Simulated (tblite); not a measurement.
C6H11Ga.
SMILES with atom numbers: `[CH2:1]=[C:2]1[CH2:3][GaH:4][C@@H:5]([CH3:6])[CH2:7]1` (hydrogens: H8, H9 on C1; H10, H11 on C3; H12 on Ga4; H13 on C5; H14, H15, H16 on C6; H17, H18 on C7)

Computed with GFN2-xTB (tblite), gas phase: L-BFGS steps from a force-field or distance-geometry start until the largest atomic force falls under 0.01 eV/Å.

Step 6: E = -532.3763 eV
```
atom  x, y, z in Å  |  force x, y, z in eV/Å
C1     -2.2022    0.5923    0.5064   -0.144   0.024  -0.077
C2     -1.0085    0.8119   -0.0267    0.052  -0.078   0.426
C3     -0.1669    1.9609    0.4429    0.085  -0.001   0.027
Ga4     1.4298    0.8105    1.0069    0.403  -0.104  -0.095
C5      1.0527   -0.6222   -0.5070    0.114   0.147   0.223
C6      1.0278   -2.1153   -0.2095    0.047  -0.118   0.097
C7     -0.3536   -0.1792   -0.9809   -0.072   0.168   0.011
H8     -2.8406   -0.2268    0.2354    0.027  -0.218  -0.100
H9     -2.6296    1.2853    1.2085   -0.067   0.117   0.055
H10     0.0186    2.6581   -0.3772    0.105   0.056   0.031
H11    -0.5776    2.5030    1.3012   -0.298  -0.014  -0.267
H12     2.6679    1.1882    2.0937   -0.283  -0.182  -0.252
H13     1.8325   -0.3914   -1.2588   -0.336  -0.259  -0.058
H14     0.7577   -2.6706   -1.1123    0.003  -0.020   0.081
H15     1.9882   -2.4920    0.1363    0.141   0.065   0.028
H16     0.2890   -2.3218    0.5685    0.026  -0.063  -0.105
H17    -0.2850    0.2789   -1.9692   -0.010   0.094  -0.045
H18    -1.0089   -1.0633   -1.0700    0.208   0.387   0.018
```

Step 7: E = -532.4136 eV
```
atom  x, y, z in Å  |  force x, y, z in eV/Å
C1     -2.2129    0.5931    0.5053    0.108   0.034  -0.097
C2     -1.0080    0.8072   -0.0124   -0.044   0.095   0.263
C3     -0.1686    1.9648    0.4458    0.110  -0.030   0.104
Ga4     1.4499    0.8106    1.0038    0.159   0.025  -0.139
C5      1.0550   -0.6131   -0.5003    0.091  -0.225   0.067
C6      1.0328   -2.1154   -0.2096   -0.019  -0.226   0.167
C7     -0.3501   -0.1688   -0.9788   -0.127   0.096   0.055
H8     -2.8418   -0.2341    0.2339    0.023  -0.160  -0.079
H9     -2.6363    1.2865    1.2105   -0.086   0.070   0.024
H10     0.0267    2.6656   -0.3746    0.049  -0.084   0.075
H11    -0.5969    2.5144    1.2924   -0.202  -0.054  -0.258
H12     2.6652    1.1819    2.0920   -0.214  -0.176  -0.214
H13     1.8211   -0.4122   -1.2693   -0.226  -0.127  -0.074
H14     0.7601   -2.6833   -1.1136    0.078   0.184   0.244
H15     1.9990   -2.4963    0.1387   -0.070   0.168  -0.041
H16     0.2879   -2.3291    0.5689    0.161  -0.017  -0.198
H17    -0.2848    0.2838   -1.9728    0.006   0.132   0.080
H18    -1.0072   -1.0492   -1.0717    0.202   0.295   0.020
```

Step 8: E = -532.4372 eV
```
atom  x, y, z in Å  |  force x, y, z in eV/Å
C1     -2.2202    0.5942    0.5036    0.214   0.035  -0.056
C2     -1.0064    0.8047    0.0018   -0.092   0.168   0.060
C3     -0.1659    1.9654    0.4490    0.109  -0.035   0.133
Ga4     1.4669    0.8093    0.9988   -0.048   0.101  -0.186
C5      1.0570   -0.6101   -0.4928    0.017  -0.355  -0.067
C6      1.0360   -2.1176   -0.2067   -0.027  -0.166   0.139
C7     -0.3485   -0.1588   -0.9752   -0.047   0.046   0.099
H8     -2.8409   -0.2420    0.2307    0.052  -0.055  -0.044
H9     -2.6412    1.2892    1.2120   -0.095  -0.008  -0.029
H10     0.0325    2.6686   -0.3724    0.018  -0.178   0.093
H11    -0.6127    2.5186    1.2817   -0.132  -0.032  -0.178
H12     2.6562    1.1736    2.0839   -0.117  -0.157  -0.145
H13     1.8084   -0.4268   -1.2761   -0.113  -0.054  -0.096
H14     0.7619   -2.6871   -1.1106    0.109   0.231   0.252
H15     2.0059   -2.4954    0.1401   -0.135   0.177  -0.047
H16     0.2888   -2.3340    0.5663    0.157  -0.027  -0.129
H17    -0.2848    0.2895   -1.9738    0.025   0.166   0.186
H18    -1.0018   -1.0349   -1.0720    0.107   0.143   0.013
```

Step 9: E = -532.4547 eV
```
atom  x, y, z in Å  |  force x, y, z in eV/Å
C1     -2.2241    0.5952    0.5023    0.181   0.022   0.009
C2     -1.0057    0.8062    0.0126   -0.052   0.149  -0.098
C3     -0.1627    1.9657    0.4543    0.076  -0.025   0.118
Ga4     1.4794    0.8110    0.9913   -0.180   0.101  -0.218
C5      1.0586   -0.6137   -0.4889   -0.044  -0.268  -0.135
C6      1.0385   -2.1216   -0.2026   -0.010  -0.034   0.077
C7     -0.3471   -0.1499   -0.9704    0.044   0.008   0.111
H8     -2.8393   -0.2484    0.2280    0.098   0.045  -0.017
H9     -2.6475    1.2903    1.2124   -0.088  -0.068  -0.074
H10     0.0379    2.6682   -0.3687    0.010  -0.215   0.079
H11    -0.6286    2.5235    1.2705   -0.075   0.001  -0.075
H12     2.6487    1.1644    2.0765   -0.038  -0.135  -0.086
H13     1.7969   -0.4409   -1.2845   -0.036  -0.021  -0.100
H14     0.7659   -2.6877   -1.1045    0.092   0.173   0.149
H15     2.0095   -2.4926    0.1406   -0.090   0.135  -0.008
H16     0.2919   -2.3391    0.5629    0.069  -0.056   0.015
H17    -0.2842    0.2973   -1.9711    0.047   0.189   0.247
H18    -0.9969   -1.0216   -1.0724   -0.004   0.002   0.006
```

Q: Estimate the geometry and energy of step 10. (The exact step hangs on the optimiser's Hessian estimate; all steps are aligned on step 9, rigid shifts and turns removed.)

A: E = -532.4696 eV, largest force 0.327 eV/Å
```
atom  x, y, z in Å  |  force x, y, z in eV/Å
C1     -2.2252    0.5961    0.5016    0.094   0.007   0.057
C2     -1.0056    0.8110    0.0194    0.022   0.063  -0.162
C3     -0.1602    1.9667    0.4618    0.009  -0.011   0.076
Ga4     1.4869    0.8158    0.9804   -0.220   0.045  -0.210
C5      1.0596   -0.6216   -0.4893   -0.069  -0.047  -0.132
C6      1.0407   -2.1260   -0.1979    0.002   0.096   0.025
C7     -0.3453   -0.1422   -0.9644    0.087  -0.033   0.084
H8     -2.8364   -0.2526    0.2260    0.136   0.107  -0.009
H9     -2.6558    1.2891    1.2113   -0.072  -0.091  -0.095
H10     0.0437    2.6644   -0.3633    0.021  -0.193   0.029
H11    -0.6456    2.5305    1.2595   -0.025   0.027   0.027
H12     2.6440    1.1540    2.0707    0.007  -0.114  -0.056
H13     1.7866   -0.4560   -1.2957    0.010  -0.010  -0.093
H14     0.7720   -2.6871   -1.0966    0.045   0.057  -0.010
H15     2.0115   -2.4886    0.1409    0.017   0.074   0.053
H16     0.2963   -2.3458    0.5608   -0.038  -0.080   0.164
H17    -0.2824    0.3083   -1.9637    0.068   0.200   0.250
H18    -0.9938   -1.0095   -1.0731   -0.095  -0.096  -0.001
```

The energy changes by -0.0149 eV. The first-order estimate −F·Δx gives -0.0210 eV and the mean of the old and new forces, exact on a quadratic surface, -0.0150 eV. The step makes an angle of 56° with the force vector and moves no atom by more than 0.021 Å.

The cost below is that of the whole relaxation. Time: 0.76 s of wall time. Hardware: one thread, Arm Neoverse V1 (aarch64), shared host with 32 logical CPUs at a one-minute load of 20.
